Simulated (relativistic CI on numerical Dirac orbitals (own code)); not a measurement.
## Og¹¹⁴⁺: sensitivity of the levels to the model

Base calculation: Dirac-Coulomb-Breit CI, KLI orbitals optimised for each configuration, QED by a radiative potential, unscaled Slater integrals.

Configuration list (outside the closed core 1s2): 2s², 2s2p, 2p², 2p3s, 2s3s, 2p3p, 2s3p, 2s3d, 2s4s, 2s4p, 2s4d, 2s4f, 3s², 3s3p, 3p². Levels of other configurations are missing.

Variants: (1) non-relativistic limit. Shifts of the energy above 2s² ¹S0, in eV, for the lowest level and the first level of each name with at least 55 % of one term (blank where a level changes its place among those of its configuration and J or its character, or is not in the variant):

```tsv
Level	Base	Δ(1)
2s² ¹S0	0.0	0.0
2s2p ³P°0	154.2	+45.5
2s2p ³P°1	186.6	+13.2
2p² ³P0	614.0	-97.8
2s2p ³P°2	15848.1	-15648.4
2s2p ¹P°1	16035.8	-15649.5
2p² ³P1	16157.0	-15640.8
2p² ¹D2	16161.1	
2p² ³P2	31944.9	
2p² ¹S0	32081.9	-31361.4
2s3s ³S1	37213.0	-11764.2
2s3p ³P°1	37291.5	
2s3s ¹S0	37307.2	-11817.7
2s3p ³P°0	37313.5	-11763.0
```

At this charge energies of transitions that change n are usually good to better than 1 %, and those within a shell (Δn = 0) to a few per cent.

Ionisation energy from the two ground configurations alone: base 63299 eV.

LS names give the leading component of a level, which can be under half, so a name can repeat, a term be missing and a line seem to break the LS rules.

Time and hardware: of two timed runs behind this, the shorter took 0.28 s of wall time and the longer 1.9 s, on one thread (processor not recorded).
